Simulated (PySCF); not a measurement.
Radial density of Ra (radium, neutral)

r2SCAN0, [Rn] 7s2, closed-shell 1S. All numbers are calculated (PySCF 2.14, the spin-free X2C one-electron Hamiltonian (Gaussian nucleus), in aug-cc-pVTZ-X2C).

| r (bohr) | 4πr²ρ (e/bohr) |
| --- | --- |
| 0.0181 | 109.6 |
| 0.0305 | 143.4 |
| 0.0513 | 165.7 |
| 0.0863 | 135.1 |
| 0.145 | 153.0 |
| 0.244 | 98.42 |
| 0.410 | 86.22 |
| 0.690 | 34.29 |
| 1.16 | 14.80 |
| 1.95 | 5.710 |
| 3.29 | 1.178 |
| 5.53 | 0.3864 |
| 9.30 | 0.02830 |
| 15.6 | 3.852e-05 |

Densities and radii are taken from the X2C orbitals without a picture-change correction, which distorts them close to the nucleus.

Spin-orbit coupling, which splits the p, d and f shells strongly at this Z, is absent.
